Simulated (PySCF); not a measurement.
CH₂NO, charge +1. Atoms are numbered in the order given.

```xyz
5

N      0.0130     1.2035     0.0000
C      0.0103     0.0643     0.0000
O     -0.1112    -1.1656     0.0000
H      0.0256     2.2117     0.0000
H      0.7110    -1.6971     0.0000
```
Charge +1, spin multiplicity 1.

Geometry: PBE0-D3(BJ)/def2-TZVP. The isomer is the one that the SMILES or the coordinates give; other isomers of the formula were not compared.

Computed with M06-2X/def2-TZVPD run with PySCF.

ESP charges are fitted to the potential on shells at 1.4 to 2.0 van der Waals radii. Atomic charges (e):

| atom | IAO | ESP fit | meta-Löwdin |
|---|---|---|---|
| N1 | -0.20 | -0.39 | -0.12 |
| C2 | 0.63 | 0.62 | 0.58 |
| O3 | -0.32 | -0.23 | -0.28 |
| H4 | 0.41 | 0.52 | 0.38 |
| H5 | 0.48 | 0.47 | 0.45 |
